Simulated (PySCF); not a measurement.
H₈N₃Si₃, charge +1, singlet, geometry from GFN2-xTB (a state made from the parent by changing its charge). Base run: PySCF with MP2/6-31G.

Here is a job for PySCF.
```python
from pyscf import gto, scf, mp

mol = gto.M(
    atom='''
N     0.62299801   -1.54036233    0.08250806
Si    1.73964170   -0.32533015   -0.18897763
N     1.11405294    1.22550422   -0.16891072
Si   -0.60285170    1.73300251    0.00928528
N    -1.49639650    0.25526403   -0.12757313
Si   -1.16019011   -1.39605226    0.27350873
H     0.95028882   -2.49475643    0.13332461
H     3.13092010   -0.59443914   -0.43434845
H     1.74763573    2.00385493   -0.28412092
H    -0.88752388    2.57630217   -1.14445312
H    -0.67403132    2.35717295    1.32784228
H    -2.47003439    0.41044644   -0.34095973
H    -1.73856370   -2.26547213   -0.74299525
H    -1.41567068   -1.73863140    1.67011209
''',
    basis='6-31g',
    charge=1,
    verbose=3,
)

mf = scf.RHF(mol)
mf.kernel()

pt = mp.MP2(mf, frozen=18)
pt.kernel()
print('E(MP2) = %.10f' % pt.e_tot)
```

Each row names what was changed in the base input (with any setting that the change needs).

| change | basis functions | E (Eh) | MP2 correlation (Eh) | SCF-reference HOMO (eV) | SCF-reference HOMO-LUMO gap (eV) | core-seconds (rough) |
|---|---|---|---|---|---|---|
| base | 82 | -1034.93365 | -0.47106 | -14.63 | 11.84 | 6 |
| basis = STO-3G | 50 | -1022.97286 | -0.26478 | -12.13 | 13.09 | 1 |
| basis = 3-21G | 82 | -1029.69342 | -0.45934 | -14.57 | 12.00 | 2 |
| basis = pcseg-0 | 82 | -1033.56144 | -0.46492 | -14.73 | 12.00 | 2 |
| basis = def2-SV(P) | 112 | -1035.01153 | -0.70044 | -14.97 | 12.40 | 6 |
| basis = 6-31G* | 112 | -1035.38088 | -0.70150 | -14.84 | 12.30 | 9 |
| basis = pc-1 | 136 | -1035.42944 | -0.75817 | -14.96 | 12.24 | 10 |
| basis = pcseg-1 | 136 | -1035.37767 | -0.75361 | -14.97 | 12.20 | 10 |
| basis = cc-pVDZ | 136 | -1035.49524 | -0.76639 | -14.85 | 12.28 | 10 |
| basis = def2-SVP | 136 | -1035.10151 | -0.75955 | -14.94 | 12.37 | 9 |
| basis = 6-31G** | 136 | -1035.45128 | -0.75031 | -14.83 | 12.27 | 10 |
| basis = 6-31+G* | 136 | -1035.39965 | -0.71150 | -14.92 | 11.99 | 20 |

Totals compare only among sets that treat the same electrons; sets with core potentials leave the core out.
